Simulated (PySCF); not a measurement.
Excitations are Tamm–Dancoff values on a coarser integration grid. The basis has no diffuse functions, so Rydberg states are missing or too high.

Cartesian coordinates (Å):
```xyz
20

C      3.3059     0.3623    -0.7150
C      2.8426    -0.5817     0.2019
C      1.4687    -0.7290     0.3845
C      0.5872     0.0765    -0.3585
C     -0.8921    -0.0241    -0.2178
C     -1.7266     0.8128    -0.9751
C     -3.1100     0.7067    -0.8318
N     -3.7078    -0.1561    -0.0043
C     -2.9167    -0.9529     0.7170
C     -1.5218    -0.9295     0.6503
N      1.0447     0.9824    -1.2379
C      2.3562     1.1192    -1.4090
H      4.3729     0.5126    -0.8909
H      3.5423    -1.1989     0.7707
H      1.0912    -1.4616     1.0974
H     -1.2771     1.5296    -1.6620
H     -3.7694     1.3565    -1.4192
H     -3.4153    -1.6582     1.3924
H     -0.9515    -1.6178     1.2753
H      2.6772     1.8727    -2.1379
```
Charge 0, multiplicity 1.

Question: Estimate the total energy, S1 excitation (TDA) and HOMO–LUMO gap that TPSSh-D3(BJ)/def2-TZVP // B3LYP-D3(BJ)/def2-SVP (PySCF) returns for this input.

Answer: 
```json
{
  "total_energy": "-495.6162 Ha",
  "S1 excitation (TDA)": "3.96 eV",
  "HOMO–LUMO gap": "4.37 eV"
}
```
